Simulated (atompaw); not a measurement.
# Varying the PAW (atompaw) potential for hafnium (Hf)

Base potential:

* Element: Hf (Z = 72)
* Generator: atompaw 4.2.0.5
* Type: PAW
* Functional: LDA (PW92)
* Relativity: scalar-relativistic
* Frozen core: [Xe] 4f14
* Valence charge: 4
* Reference configuration: 5d2 6s1.5 6p0.5
* Partial waves: 6s (bound): rc 3.00 bohr; 6s channel at 0.05 Ry: rc 3.00 bohr; 6p (bound): rc 3.00 bohr; 6p channel at 1.45 Ry: rc 3.00 bohr; 5d (bound): rc 1.75 bohr; 5d channel at 0.35 Ry: rc 1.75 bohr
* Local potential: vpsmatchnc scheme with l = 3 at 1 Ry, radius 2.60 bohr
* Core correction: smooth core density matched at 2.15 bohr
* Augmentation charge: sinc compensation charge, radius 2.70 bohr; PAW radius 3.00 bohr; waves and projectors: custom rrkj vanderbiltortho

Cutoffs, loose and tight: the cutoffs (Ry, on a coarse ladder) from which the occupation-weighted sum of valence levels, in a spherical-Bessel basis at the reference potential, stays within 10 and 1 mRy of its value at 400 Ry. They see the waves, projectors and local potential, not the compensation charge or the core. A dash means not determined.

A true bound ghost makes a file unfit for plane-wave use even where its test errors are small: the radial tests pick states by their node count and pass the ghost by.

```tsv
change	outcome	cutoff, loose	cutoff, tight	bound ghosts
base	generated	30 Ry	35 Ry	s, p
wave 6s channel at 0.05 Ry: rc 3.00 bohr becomes 6s channel at 0.05 Ry: rc 2.54 bohr	failed: atompaw: The overlap operator has at least one negative eigenvalue!	–	–	–
core correction smooth core density matched at 1.26 bohr	generated	30 Ry	35 Ry	s, p
wave 6p channel at 1.45 Ry: rc 3.00 bohr becomes 6p channel at -0.14 Ry: rc 3.00 bohr	generated	30 Ry	35 Ry	s, p
wave 5d (bound): rc 1.75 bohr becomes 5d (bound): rc 2.64 bohr	failed: atompaw: The overlap operator has at least one negative eigenvalue!	–	–	–
augmentation sinc compensation charge, radius 2.42 bohr; PAW radius 3.00 bohr; waves and projectors: custom rrkj vanderbiltortho	generated	30 Ry	35 Ry	s, p
augmentation gaussian compensation charge, radius 2.70 bohr; PAW radius 3.00 bohr; waves and projectors: custom rrkj vanderbiltortho	generated	30 Ry	35 Ry	s, p
reference 5d2 6s1.5 6p0	generated	30 Ry	35 Ry	s, p
core [Kr] 4d10, valence charge 26; reference 4f14 5s2 5p6 5d2 6s2 6p0; waves now 5s (bound): rc 2.10 bohr; 6s (bound): rc 1.85 bohr; 5p (bound): rc 2.25 bohr; 6p (bound): rc 2.55 bohr; 5d (bound): rc 2.75 bohr; 5d channel at 1.9 Ry: rc 2.75 bohr; 4f (bound): rc 1.20 bohr; 4f channel at 1.25 Ry: rc 1.20 bohr; local potential vpsmatchnc scheme with l = 4 at 1 Ry, radius 1.90 bohr; core correction smooth core density matched at 1.70 bohr; augmentation sinc compensation charge, radius 2.55 bohr; PAW radius 2.75 bohr; waves and projectors: custom rrkj vanderbiltortho	failed: atompaw: The overlap operator has at least one negative eigenvalue!	–	–	–
```

Question: What comes out with this change to the base: all radii scaled by about 0.85 (s 2.56, p 2.56, d 1.50 bohr); local potential vpsmatchnc scheme with l = 3 at 1 Ry, radius 2.22 bohr; augmentation sinc compensation charge, radius 2.30 bohr; PAW radius 2.56 bohr; waves and projectors: custom rrkj vanderbiltortho; core correction smooth core density matched at 1.84 bohr?

Answer: outcome: generated; cutoff, loose: 30 Ry; cutoff, tight: 45 Ry; bound ghosts: s, p.

Question: What comes out with this change to the base: local potential vpsmatchnc scheme with l = 3 at 1 Ry, radius 2.88 bohr?

Answer: outcome: generated; cutoff, loose: 25 Ry; cutoff, tight: 35 Ry; bound ghosts: s, p.

Timing: 11 timed runs behind this (3 unconverged or failed) lasted 24 to 49 s of wall time each (median 27 s), on one thread (processor not recorded).
